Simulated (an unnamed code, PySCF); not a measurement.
Donor–acceptor adduct: BGeH5 (SMILES [BH2][GeH3]) (first 7 atoms) with H2O (SMILES O); geometry from B3LYP-D3(BJ)/def2-TZVP, rigid monomers moved along the line of their centres of mass till B1···O8 is 1.58 Å.
(charge 0, multiplicity 1):
| atom | x (Å) | y (Å) | z (Å) |
|---|---|---|---|
| B | 1.2228 | 0.2876 | 0.8022 |
| Ge | -0.6192 | -0.0185 | -0.1290 |
| H | 2.0332 | -0.5662 | 0.5876 |
| H | 1.6274 | 1.4131 | 0.7644 |
| H | -0.5644 | 0.0266 | -1.6702 |
| H | -1.2459 | -1.3967 | 0.2370 |
| H | -1.7065 | 1.0102 | 0.2943 |
| O | 0.8655 | 0.0780 | 2.3234 |
| H | 0.4945 | -0.7984 | 2.4988 |
| H | 0.2299 | 0.7330 | 2.6443 |

Counterpoise-corrected where a basis set is named; no monomer relaxation.

Frozen-core correlation. Filled d and f shells under p-block atoms count as core. CBS(a, b) extrapolates the correlation energy as X⁻³ and adds the Hartree–Fock energy of set b.

Run with the unnamed code (Gaussian basis) for Hartree–Fock, density functionals and correlated methods; PySCF for the dispersion terms.

The comparison value is -22.00 kcal/mol (MP2/CBS(aug-cc-pVDZ, aug-cc-pVTZ) + ΔCCSD(T)/aug-cc-pVDZ). It is a level with limits of its own, not the exact answer.

Task: Order these levels by how close they come to the comparison value for the interaction energy, closest first: PBE0-D4/def2-TZVPPD, wB97M-V/def2-TZVPPD, r2SCAN-D3(BJ)/def2-TZVPPD. Give each level's value less the comparison value.

Result: wB97M-V/def2-TZVPPD (-2.68 kcal/mol), r2SCAN-D3(BJ)/def2-TZVPPD (-4.09 kcal/mol), PBE0-D4/def2-TZVPPD (-4.41 kcal/mol)

The unnamed code is a quantum-chemistry and plane-wave program.
